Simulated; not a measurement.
## Relative stability

The two ends of one reaction step of CH₅BOS, closed shell (PBE0-D4/def2-TZVP).

A:

B1  (0.225, 0.982, -0.540)
S2  (-2.047, -1.577, 0.409)
O3  (-0.805, 1.547, -0.813)
H4  (-2.176, -0.371, -0.172)
C5  (1.525, 0.260, -0.195)
H6  (-2.251, -1.069, 1.634)
H7  (1.293, -0.742, 0.174)
H8  (2.163, 0.170, -1.076)
H9  (2.074, 0.800, 0.579)
(Å)

B:

```xyz
9
angstrom
B -0.4419 0.1410 -0.1975
S -1.6114 -0.8344 0.8157
O -0.9494 0.9495 -1.1647
H -1.9069 0.9427 -1.2410
C 1.1080 0.0772 0.0069
H -0.6917 -1.4366 1.5832
H 1.4812 -0.9407 -0.1404
H 1.6293 0.7376 -0.6885
H 1.3830 0.3638 1.0262
```

Computed with an electronic-structure code (basis: def2-TZVPP); correlated methods freeze the cores. B3LYP uses VWN-RPA correlation.

Which structure is lower at CCSD(T), and by how much? (An estimate is asked for; the value comes from the calculation.)

Computed: B, by 0.934 eV (electronic energy, against the other). By their contacts, A is a complex of CH₃BO ([CH3][B][O]) + H₂S and B is CH₅BOS ([CH3][B]([OH])[SH]).

All methods give the same order:

```csv
method,E(B) − E(A) (eV)
SPW92,-1.282
PBE-D4,-0.979
BLYP-D4,-0.734
r2SCAN-D4,-1.052
B97M-V,-0.976
PBE0-D4,-1.109
B3LYP-D4,-0.867
r2SCAN0-D4,-1.142
BHLYP-D4,-1.003
CAM-B3LYP-D4,-0.924
wB97X-V,-1.014
wB97M-V,-0.958
B2PLYP,-0.850
PBE-QIDH,-1.119
RPA on PBE,-0.851
HF,-0.908
MP2,-0.932
CCSD,-0.944
CCSD(T),-0.934
```

The T1 diagnostic stays at or below 0.015.

Labels in which every atom is bracketed show which atoms are joined, not bond orders.

For scale, one of the runs: CCSD(T)/def2-TZVPP, 205 basis functions, launched by `dft run in.yaml --threads 4 --pin off --events-out ev --progress --plain --max-ram 9574MiB`. Time: 38 s of wall clock on 4 CPU threads of an Arm Neoverse V2; the host was shared. Peak host memory: 2.7 GiB.
